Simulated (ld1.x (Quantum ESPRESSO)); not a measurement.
**Building the PAW potential for radium (PBEsol, scalar-relativistic).**

radium, PAW, made with ld1.x (Quantum ESPRESSO) 7.5 (PBEsol, scalar-relativistic). Core [Xe] 4f14 5d10, reference 6s2 6p6 6d0 7s2 7p0. Waves: 6s (bound): rcut 3.00, rcutus 3.30 bohr; 7s (bound): rcut 3.00, rcutus 3.30 bohr; 6p (bound): rcut 2.70, rcutus 2.95 bohr; 7p (bound, empty): rcut 2.70, rcutus 2.95 bohr; 6d (bound, empty): rcut 4.05, rcutus 4.65 bohr; 6d channel at 2.65 Ry: rcut 4.05, rcutus 4.65 bohr. Local part: all-electron potential smoothed inside 3.25 bohr (lloc = -1). Core correction: Bessel-smoothed model core, default radius (core density twice the valence density). Augmentation charge: BESSEL, radius 1.95 bohr.

All-electron outer shells of the reference configuration (PBEsol, scalar-relativistic, ld1.x):

| shell | level (eV) | outermost node (bohr) | outermost maximum (bohr) |
| --- | --- | --- | --- |
| 5p | -159.56 | 0.43 | 0.77 |
| 5d | -69.18 | 0.46 | 0.88 |
| 6s | -35.03 | 0.86 | 1.51 |
| 6p | -16.60 | 0.98 | 1.84 |
| 7s | -3.31 | 2.00 | 4.10 |
| 6d | -1.33 | 1.22 | 3.03 |
| 7p | -0.99 | 2.56 | 5.67 |

(1) Is the overlap operator S = 1 + Σ q|β⟩⟨β| positive definite (Bessel basis up to 400 Ry)?

## Answers

(1) No: its lowest eigenvalue is -0.643, in the p channel, so the generalised eigenproblem breaks down once the basis is large enough.

Its largest configuration-test error is -0.7 meV (6s2 6p6 6d0 7s1 7p0). Test run stopped at test 2 of 7 (negative rho).

The ghost test of this file was not conclusive. Its overlap operator is not positive definite in a basis up to 400 Ry (lowest eigenvalue p -0.64), so the file is unfit for use: the generalised eigenproblem breaks down once the basis is large enough, and its test numbers describe a broken file.

Run time: the run behind this took 2 s on one thread (processor not recorded).
